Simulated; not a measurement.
Wavefunction ladder for C$_{2}$HCl$_{2}$FZr, SMILES `C#[C][Zr]([F])([Cl])[Cl]`

| atom | x (Å) | y (Å) | z (Å) |
| --- | --- | --- | --- |
| C1 | 0.3988 | -0.5885 | -2.1298 |
| C2 | 0.2007 | -0.2508 | -0.9793 |
| Zr3 | -0.1415 | 0.3563 | 1.0633 |
| F4 | 1.0103 | 1.7885 | 1.4586 |
| Cl5 | 0.3179 | -1.4500 | 2.4562 |
| Cl6 | -2.3590 | 1.0297 | 1.2716 |
| H7 | 0.5728 | -0.8853 | -3.1405 |

Charge 0, multiplicity 1. Correlated methods include outer-core shells of Zr, which these sets cover unevenly. Zr: def2 effective core potential. The geometry is a stationary point of PBE0-D4/def2-TZVP. Frozen core, restricted reference, the Gaussian-basis code of the program.

```tsv
basis	HF (Eh)	MP2 corr.	CCSD corr.	(T)	CCSD(T) total
def2-SVP	-1141.05967	?	-0.96429	?	?
def2-TZVPP	?	?	-1.29131	-0.06198	?
def2-QZVPP	-1141.63829	-1.39724	–	–	–
```

Q: Fill in the withheld values. (Best estimate.)

A: Computed: def2-SVP MP2 corr.: -0.93746; def2-SVP (T): -0.03487; def2-SVP CCSD(T) total: -1142.05883; def2-TZVPP HF (Eh): -1141.60109; def2-TZVPP MP2 corr.: -1.26461; def2-TZVPP CCSD(T) total: -1142.95438.

Wall-clock times of runs on this molecule (7 atoms): PBE0-D4/def2-SVP single point, 1.7 s; PBE0-D4/def2-QZVPP single point, 9 s; PBE0-D4/def2-TZVP relaxation, 38 s; CCSD(T)/def2-TZVPP single point, 4.9 min. They ran on 4 threads of Arm Neoverse V1. The hosts were shared, and the program was a development build.
